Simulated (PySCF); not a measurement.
Computed magnetic data of one metal complex (SC-NEVPT2 in the d shell, PySCF, with spin-orbit coupling):

```tsv
T / K	χT / cm³ K mol⁻¹	μeff / μB
2	0.542	2.08
5	0.586	2.16
10	0.659	2.29
20	0.795	2.52
30	0.909	2.70
50	1.087	2.95
75	1.250	3.16
100	1.369	3.31
150	1.527	3.50
200	1.629	3.61
250	1.704	3.69
300	1.764	3.76
```

Powder magnetisation at 2 K: 0.24 μB at 0.5 T, 0.45 μB at 1 T, 0.77 μB at 2 T, 0.96 μB at 3 T, 1.15 μB at 5 T, 1.23 μB at 7 T.

Q: Which of these complexes, all computed at model or optimised geometries, gave the data?
A. [CoCl4]2- (d7, tetrahedral)
B. cis-[Cr(NH3)2(CN)4]- (d3, octahedral)
C. [V(H2O)4]2+ (d3, tetrahedral)
D. [Co(SH)3]- (d7, trigonal planar)

A: C. [V(H2O)4]2+ (d3, tetrahedral) has NEVPT2: 2S+1 = 4, 3.76 μB at 300 K, 2.29 μB at 10 K, 1.23 μB at 7 T. The others: cis-[Cr(NH3)2(CN)4]- (d3, octahedral) has NEVPT2: 2S+1 = 4, 3.85 μB at 300 K, 3.84 μB at 10 K, 2.95 μB at 7 T; [CoCl4]2- (d7, tetrahedral) has NEVPT2: 2S+1 = 4, 4.68 μB at 300 K, 4.54 μB at 10 K, 3.51 μB at 7 T; [Co(SH)3]- (d7, trigonal planar) has NEVPT2: 2S+1 = 4, 6.33 μB at 300 K, 5.19 μB at 10 K, 3.24 μB at 7 T.

On [V(H2O)4]2+: The geometry is a model, and the complex may not exist in this form. The ground state is orbitally degenerate in this regular structure, which would distort (Jahn–Teller), so its moment is that of the undistorted model.

Time and hardware: 4 timed runs behind this (inputs of 5 to 17 atoms) took 4 to 61 s of wall time each, on one thread of various AMD EPYC, Arm Neoverse and Intel Xeon processors. The hosts were shared, so the times are rough.
